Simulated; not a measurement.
C2H4AlClO can be A, `[Cl][Al]1[CH2]C[O]1`, or B, `O[CH]1[CH2][Al]1[Cl]`.

Calculated with an electronic-structure code (gas phase, PBE0-D4/def2-TZVP geometries, no zero-point term in ΔE). CCSD(T)/CBS adds triple-zeta CCSD(T) − MP2 to the extrapolated MP2 energy (def2 sets, frozen cores). Functionals use def2-TZVPP. B3LYP here is the variant with VWN-RPA as its local correlation; programs differ in this. One conformer a species, not always the lowest.

Task: Which isomer does CCSD(T)/CBS put lower? Give the gap. (An estimate is asked.)

Result: the program gave: A, by 272.4 kJ/mol.

Task: Give E(B) − E(A) in kJ/mol with B3LYP, CCSD/def2-TZVPP, HF/def2-TZVPP, CCSD(T)/def2-TZVPP, r2SCAN-D4, MP2/def2-TZVPP, B3LYP-D4. (An estimate is asked.)

Result: the program gave: B3LYP 269.5, CCSD/def2-TZVPP 278.0, HF/def2-TZVPP 288.8, CCSD(T)/def2-TZVPP 275.6, r2SCAN-D4 271.4, MP2/def2-TZVPP 280.6, B3LYP-D4 271.3. None reverses the order clearly.

Largest T1 diagnostic: 0.012.

In def2-TZVPP, CCSD(T) changes the Hartree–Fock value by −13.2 kJ/mol (the triples alone add −2.4 kJ/mol) and MP2 changes it by −8.3 kJ/mol. From PBE to PBE0 (25 % exact exchange), in def2-TZVPP and without D4, E(B) − E(A) moves by +9.6 kJ/mol.

Wall times of runs on species here (9 atoms): PBE0-D4/def2-TZVPP single point (2 runs), 2.6 to 2.8 s each; CCSD(T)/def2-TZVPP single point (2 runs), 87 to 95 s each. They ran on 4 threads of Arm Neoverse V1 or Arm Neoverse V2. The hosts were shared, and the program was a development build.
